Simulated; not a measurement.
Mo2(OMe)6 (C₆H₁₈Mo₂O₆). Total charge 0; triplet. Geometry r2SCAN-D4/def2-SVP, that of the neutral singlet; atoms count from 1.

```xyz
32

Mo    1.349   -0.267    0.318
O     2.289    0.213   -1.247
C     2.004    0.888   -2.444
O     1.263   -2.129    0.656
C     0.276   -3.123    0.648
O     1.675    0.800    1.841
C     1.015    1.827    2.533
Mo   -0.738    0.256   -0.194
O    -1.726   -0.203    1.353
C    -1.471   -0.776    2.609
O    -0.472    2.129   -0.497
C    -1.571    2.930   -0.873
O    -1.110   -0.786   -1.730
C    -0.448   -1.746   -2.512
H     2.160    1.974   -2.322
H     2.681    0.525   -3.238
H     0.960    0.728   -2.771
H    -0.721   -2.725    0.374
H     0.200   -3.588    1.647
H     0.543   -3.915   -0.075
H     1.308    1.797    3.598
H    -0.085    1.730    2.467
H     1.296    2.812    2.121
H    -0.387   -0.896    2.799
H    -1.950   -1.769    2.677
H    -1.897   -0.139    3.404
H    -1.377    3.402   -1.852
H    -2.520    2.360   -0.955
H    -1.725    3.732   -0.128
H     0.620   -1.841   -2.238
H    -0.512   -1.467   -3.579
H    -0.930   -2.732   -2.391
```

In the def2 sets Mo takes a core potential; there is no spin–orbit coupling. At PBE0-D4/def2-SVP a singlet of charge 0 lies 2.58 eV below the triplet at the same geometry.

(1) Estimate the Mulliken populations of the heavy atoms from the PBE0/def2-SVP orbitals of the program.

(2) Where does the spin sit?

(3) And the Mayer bond orders between bonded heavy atoms (over 0.3)?

Results:

(1) 
```tsv
atom	charge (e)	spin (α − β)	d electrons
Mo1	0.89	0.93	4.26
O2	-0.55	0.00	–
C3	0.14	0.00	–
O4	-0.55	0.03	–
C5	0.13	0.01	–
O6	-0.55	0.00	–
C7	0.14	0.00	–
Mo8	0.62	0.90	4.36
O9	-0.55	0.02	–
C10	0.13	0.00	–
O11	-0.53	0.04	–
C12	0.13	0.01	–
O13	-0.55	0.02	–
C14	0.13	0.00	–
```
Mulliken values and Mayer orders depend strongly on the basis.

(2) Summed by element: Mo 1.83, O 0.13, C 0.02, H 0.02, of 2 unpaired in all. Largest on single atoms: Mo1 0.93, Mo8 0.90, O11 0.04.

(3) Mo1–O2 1.04 (1.89 Å); Mo1–O4 1.04 (1.89 Å); Mo1–O6 1.04 (1.89 Å); Mo1–Mo8 2.01 (2.21 Å); Mo8–O9 1.04 (1.89 Å); Mo8–O11 1.14 (1.92 Å); Mo8–O13 1.03 (1.89 Å); O2–C3 0.94 (1.40 Å); O4–C5 0.93 (1.40 Å); O6–C7 0.94 (1.40 Å); O9–C10 0.94 (1.40 Å); O11–C12 0.92 (1.41 Å); O13–C14 0.94 (1.40 Å).
